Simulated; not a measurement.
Start from `C[NH][SnH]([Cl])[O]C` and change one atom or group to get `C[O][SnH]([Cl])[S]C`.

PBE0-D4/def2-TZVP geometries, multiplicity 1. Each molecule was computed in one conformer, which needn't be the lowest.

Elements past krypton have def2 core potentials.

| property | `C[NH][SnH]([Cl])[O]C` |
| --- | --- |
| HOMO energy (ωB97M-V/def2-TZVPP) / eV | -9.37 |
| size of the dipole moment (ωB97M-V/def2-TZVPP) / D | 2.61 |
| HOMO–LUMO gap (ωB97M-V/def2-TZVPP) / eV | 10.54 |
| HOMO energy (B3LYP/def2-TZVPP) / eV | -6.80 |
| LUMO energy (B3LYP/def2-TZVPP) / eV | -1.12 |
| HOMO–LUMO gap (PBE/def2-TZVPP) / eV | 3.86 |

(1) What does the change do to each property? (Best estimate.)

Results:

(1) The program gave:
```csv
property,`C[O][SnH]([Cl])[S]C`,shift
HOMO energy (ωB97M-V/def2-TZVPP) / eV,-9.50,-0.13
size of the dipole moment (ωB97M-V/def2-TZVPP) / D,1.66,-0.95
HOMO–LUMO gap (ωB97M-V/def2-TZVPP) / eV,10.09,-0.45
HOMO energy (B3LYP/def2-TZVPP) / eV,-7.05,-0.25
LUMO energy (B3LYP/def2-TZVPP) / eV,-1.63,-0.51
HOMO–LUMO gap (PBE/def2-TZVPP) / eV,3.81,-0.05
```

With PBE0 the HOMO falls by 0.26 eV and the LUMO falls by 0.54 eV, so the gap narrows by about 0.28 eV. PBE moves the HOMO by -0.42 eV and ωB97M-V by -0.13 eV. Dipoles are sizes alone; their direction can turn.

B3LYP here is the variant with VWN-RPA as its local correlation; programs differ in this.

Positive LUMOs are unbound, so they and the gaps depend on the basis.

Wall times of runs on species here (13 to 14 atoms): PBE0-D4/def2-TZVPP single point (2 runs), 3 to 10 s each; wB97M-V/def2-TZVPP single point (2 runs), 6 to 11 s each; PBE0-D4/def2-TZVP relaxation (2 runs), 40 to 43 s each. They ran on one NVIDIA H100 GPU, with 2 threads of AMD EPYC 7R13. The hosts and some GPUs were shared, and the program was a development build.
